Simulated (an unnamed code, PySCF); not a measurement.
This PySCF input computes a B3LYP/def2-TZVPD energy:

```python
from pyscf import gto, scf, dft

mol = gto.M(
    atom='''
    F     0.05224524   -0.11262813   -1.41362780
    H    -0.00015039   -0.21968391   -0.48950320
    F    -0.05488870    0.03424499    1.29652187
    H     0.02394154    0.92513222    1.54345662
    ''',
    basis='def2-tzvpd',
    charge=0,
    spin=0,
    verbose=4,
)

mf = dft.RKS(mol, xc='b3lyp').density_fit(auxbasis='def2-universal-jkfit')
mf.grids.level = 3
mf.conv_tol = 1e-9
mf.max_cycle = 100
mf.max_memory = 1500
mf.kernel()
if not mf.converged:
    mf = mf.newton()
    mf.kernel(mf.make_rdm1())
mf.analyze()
```

Write an input for the same energy in the unnamed code and say what it gives.


Unnamed-code input:
```yaml
crystal:
  periodic: [false, false, false]
  atoms:
    - {symbol: F, position_ang: [0.05224524, -0.11262813, -1.41362780]}
    - {symbol: H, position_ang: [-0.00015039, -0.21968391, -0.48950320]}
    - {symbol: F, position_ang: [-0.05488870, 0.03424499, 1.29652187]}
    - {symbol: H, position_ang: [0.02394154, 0.92513222, 1.54345662]}
basis:
  gaussian:
    orbitals: def2-TZVPD
hamiltonian:
  xc: {name: B3LYP}
output: {forces: true}
```
It gives -200.99450 Eh, and PySCF -200.99455 Eh, a difference of 0.05 mEh, from the treatment of integrals and grids.
